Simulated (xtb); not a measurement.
The xtb input:
```
$ xtb mol.xyz --gfn 2 --uhf 1 --opt vtight --json

# file mol.xyz
6

C     -0.49633229    -0.01030993     0.06855722
C      0.94066101    -0.47861177     0.11465545
O      1.95047658    -0.04163181    -0.16091813
H     -0.71109035     0.21994193     1.09330263
H     -1.10607098    -0.70883176    -0.39647074
H     -0.51708175     0.91637744    -0.56796677
```

### Question
What does this run give for the total energy at the end of the optimisation, dipole moment?

### Answer

| Quantity | Result |
|---|---|
| total energy at the end of the optimisation | -9.7773 Eh |
| dipole moment | 2.84 D |
